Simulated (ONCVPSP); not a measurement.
Before and after: ONCV potential for actinium

ONCVPSP 4.0.1 input, shortened (lines: element, Z, core and valence counts, functional; n l f; lmax; l rc ep ncon nbas qcut; lloc lpopt rc5 dvloc0; l nproj debl; icmod fcfact rcfact), LDA (Perdew-Zunger), scalar-relativistic:

```
  Ac 89.00   13    4        3      upf
    1    0    2.00
    2    0    2.00
    2    1    6.00
    3    0    2.00
    3    1    6.00
    3    2   10.00
    4    0    2.00
    4    1    6.00
    4    2   10.00
    4    3   14.00
    5    0    2.00
    5    1    6.00
    5    2   10.00
    6    0    2.00
    6    1    6.00
    6    2    1.00
    7    0    2.00
    3
    0    3.00    0.00    4    9    4.80
    1    2.60    0.00    4    8    6.00
    2    3.65    0.00    4    9    5.30
    3    3.25    0.32    4    9    4.00
    4    5    1.90   -1.00
    0    2    3.20
    1    2    2.70
    2    2    3.70
    3    1    0.40
    3    4.00    1.45
```

In the f channel the program set the typed energies aside and used -0.004 Ha.

Change: local potential polynomial inside 1.90 bohr (lpopt 5, dvloc0 3 Ha).

Cutoffs: the cutoffs (Ha) at which the residual kinetic energy of the hardest occupied pseudo-wave falls to 1 and 0.1 mHa per electron; they do not see the model core or the augmentation charge, which bear on the density cutoff. Errors are all-electron minus pseudo energies relative to the spin-unpolarised reference configuration.

**Question.** Predict the effect on cutoff, ghosts and configuration errors.

**Answer.** The potential gets neither clearly harder nor softer (10 Ha and 13 Ha → 10 Ha and 13 Ha); the lowest positive-energy flag moves from s at 18.0 eV to none; the errors of the 3 common tests hardly move; the range in which the s phases agree widens (upper end 0.6 → 2.1); neither file shows a bound ghost.

```tsv
quantity	base	changed
cutoff, loose	10 Ha	10 Ha
cutoff, tight	13 Ha	13 Ha
bound ghosts	none	none
GHOST(+) flags under 300 eV	s at 18.0 eV, p at 132.6 eV	none
tests with a reliable result	3 of 4	3 of 4
error for 6s2 6p6 6d1 7s1, meV [ΔE 6.46 eV]	-3.0	-3.1
error for 6s2 6p6 6d1 7s0, meV [ΔE 17.99 eV]	-13	-13
error for 6s2 6p6 6d2 7s1, meV [ΔE 1.78 eV]	-9.4	-9.6
s: phases at 3.04 bohr within 0.05 rad from the reference energy up to (Ha; the scan ends near 5)	0.6	2.1
p: phases at 2.64 bohr within 0.05 rad from the reference energy up to (Ha; the scan ends near 5)	4.4	to the end of the scan
d: phases at 3.71 bohr within 0.05 rad from the reference energy up to (Ha; the scan ends near 5)	0.7	0.7
f: phases at 3.29 bohr within 0.05 rad from the reference energy up to (Ha; the scan ends near 5)	0.2	0.2
rms error of d²Exc/dni dnj with the model core, mHa	0.49	0.49
```

Of two timed runs behind this, the shorter needed 4.3 s of wall time and the longer 4.6 s, on one thread (processor not recorded).
